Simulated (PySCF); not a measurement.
Species: C3H9BO.
Geometry (GFN2-xTB, Å), atoms numbered from 1 in this order:
```
atom  x, y, z in Å
B1     2.1321   -0.5928   -0.4129
O2     0.8937   -0.7334    0.0172
C3    -0.1169    0.2547   -0.0649
C4    -0.5824    0.5914    1.3507
C5    -1.2635   -0.2913   -0.9143
H6     2.5191    0.4040   -0.9202
H7     2.8311   -1.5221   -0.2621
H8     0.2916    1.1593   -0.5417
H9     0.2422    1.0028    1.9281
H10   -1.3885    1.3194    1.3184
H11   -0.9352   -0.3106    1.8448
H12   -1.6536   -1.2019   -0.4664
H13   -0.9085   -0.5228   -1.9158
H14   -2.0618    0.4428   -0.9830
```

The closed-shell SCF was solved with PySCF and density fitting under several settings on one GFN2-xTB geometry (grid level 2 and gas phase unless stated).

```json
{"settings": "PBE0/pcSseg-1", "basis functions": "130", "SCF cycles": "12", "E (Eh)": "-219.5461", "HOMO (eV)": "-8.41", "LUMO (eV)": "-0.10", "dipole (D)": "1.93"}
{"settings": "PBE0/def2-SVPD", "basis functions": "175", "SCF cycles": "12", "E (Eh)": "-219.4231", "HOMO (eV)": "-8.42", "LUMO (eV)": "-0.22", "dipole (D)": "1.87"}
{"settings": "CAM-B3LYP/3-21G, start guess atom", "basis functions": "63", "SCF cycles": "10", "E (Eh)": "-218.5211", "HOMO (eV)": "-9.48", "LUMO (eV)": "1.62", "dipole (D)": "2.20"}
{"settings": "mPW1PW91/def2-SVPD", "basis functions": "175", "SCF cycles": "12", "E (Eh)": "-219.6377", "HOMO (eV)": "-8.45", "LUMO (eV)": "-0.19", "dipole (D)": "1.87"}
{"settings": "LC-wPBE/pcSseg-1", "basis functions": "130", "SCF cycles": "13", "E (Eh)": "-219.6813", "HOMO (eV)": "-11.22", "LUMO (eV)": "2.26", "dipole (D)": "1.94"}
{"settings": "BP86/def2-SVPD, fitting basis def2-qzvpp-jkfit", "basis functions": "175", "SCF cycles": "10", "E (Eh)": "-219.6781", "HOMO (eV)": "-7.03", "LUMO (eV)": "-1.23", "dipole (D)": "1.93"}
```

**Question.** Estimate the row for these settings: WP04/def2-SVPD.

**Answer.** 
```csv
settings,basis functions,SCF cycles,E (Eh),HOMO (eV),LUMO (eV),dipole (D)
WP04/def2-SVPD,175,14,-225.1421,-9.57,-1.94,1.84
```

**Question.** Over all rows, what range does the HOMO–LUMO gap span?

**Answer.** From 5.80 eV (BP86/def2-SVPD, fitting basis def2-qzvpp-jkfit) to 13.48 eV (LC-wPBE/pcSseg-1). The functional of the narrowest has no exact exchange, that of the widest range-separated exact exchange.

**Question.** Compare two rows with the functional PBE0: PBE0/pcSseg-1 and PBE0/def2-SVPD. Which energy is lower, and by how much?

**Answer.** PBE0/pcSseg-1 (130 functions) lies 0.1230 Eh or 77 kcal/mol below PBE0/def2-SVPD (175 functions). The smaller set gives the lower energy; the two sets aren't nested, so the variational bound doesn't order them by size.

Cycle counts include a coarse-grid stage where the run had one. WP04 was designed for NMR shieldings or shifts; total energies of different functionals aren't comparable.

One conformer stands for the species.

Timing: 7 timed runs behind this (inputs of 14 atoms) took 6.2 to 26 s of wall time each (median 14 s), on one thread of AMD EPYC 7B13 or Arm Neoverse N1. For example: CAM-B3LYP/3-21G NMR shielding, 6.2 s; WP04/def2-SVPD NMR shielding, 13 s; TDDFT PBE0/def2-SVPD, 14 s; LC-wPBE/pcSseg-1 NMR shielding, 18 s; TDDFT BP86/def2-SVPD, 19 s; PBE0/pcSseg-1 NMR shielding, 26 s. The times give a sense of scale, and aren't a controlled comparison. The hosts were shared with other jobs, which can slow a run.
